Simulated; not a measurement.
The structure below was handed to an optimiser as a first guess. [Au(CO)]+, multiplicity 1.

```xyz
3

Au    -1.0317    -0.8675    -0.8678
O      0.8964     0.6885     0.7330
C      0.1353     0.1791     0.1348
```
Charge +1, spin multiplicity 1.

Where does a relaxation with r2SCANh/def2-TZVP with def2 ECPs, unrestricted as run take it?

After 4 energy evaluations the energy has fallen by 1.49 kcal/mol and the intended bonds are there. The end point (C∞v): minimum.

Final geometry:
```xyz
3

Au    -1.0671    -0.8717    -0.8894
O      0.8967     0.7319     0.7471
C      0.1704     0.1399     0.1422
```

No other multiplicity that converged ends lower. At the end point <S²> = 0.00. Spin–orbit coupling is left out, which matters for heavy atoms. Bonds are judged by distance (1.2 times the sum of covalent radii, 1.32 for bridging hydrogen, 1.5 where pieces are held stiffly; atoms across a flat four-ring of two O, N, S or halogen bridges, and doubly bridged s-block atoms, are not joined).
